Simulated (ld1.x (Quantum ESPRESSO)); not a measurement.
## Cutoff test, gadolinium, TM

```
Element                 : gadolinium (Gd)
Generator               : ld1.x (Quantum ESPRESSO) 7.5
Type                    : norm-conserving Troullier–Martins (Kleinman–Bylander form)
Functional              : BLYP
Relativity              : scalar-relativistic
Frozen core             : [Kr] 4d10
Valence charge          : 18
Reference configuration : 4f7 5s2 5p6 5d1.5 6s1.5 6p0
Partial waves           : 5s (bound): rc 1.30 bohr; 5d (bound): rc 2.05 bohr; 4f (bound): rc 1.30 bohr; 5p (bound): rc 1.35 bohr
Local potential         : the p channel
Core correction         : none
```

Occupied shells without a wave of their own: 6s. They enter only through the test configuration that unscreens the potential.

The pseudo-atom Hamiltonian at the reference potential is diagonalised in spherical Bessel functions j_l(qr) that vanish at 20 bohr, with q² up to the cutoff. All-electron valence levels (Ry): 5s -3.5829, 6s -0.2769, 5d -0.1443, 4f -0.5661, 5p -1.9338, 6p -0.0811.

Q: How do the lowest levels (Ry) of each channel move with the cutoff, and are there ghosts?

A:

```csv
cutoff (Ry),s #1,s #2,d #1,f #1,f #2,p #1,p #2,p #3,Σ f·Δε (mRy)
8,-3.1068,-0.2619,-0.0963,0.0881,0.2041,-1.8014,-0.0728,0.0442,6438.0
25,-3.5342,-0.2850,-0.1442,0.0881,0.2040,-1.9061,-0.0799,0.0415,4848.2
50,-3.5660,-0.2874,-0.1442,0.0881,0.2040,-1.9302,-0.0813,0.0410,4636.9
100,-3.5819,-0.2882,-0.1442,0.0881,0.2034,-1.9336,-0.0815,0.0410,4583.1
180,-3.5829,-0.2883,-0.1442,-0.5431,0.0882,-1.9338,-0.0815,0.0410,161.7
400,-3.5830,-0.2883,-0.1442,-0.5661,0.0882,-1.9338,-0.0815,0.0410,0.0
```

Result: no extra level below or beside the all-electron valence levels (s, d, f, p tested); 10 mRy is reached at 230 Ry and 1 mRy at over 300 Ry.

Its largest configuration-test error is -447 meV.

Timing: the run behind this took 6.1 s of wall time on one thread (processor not recorded).
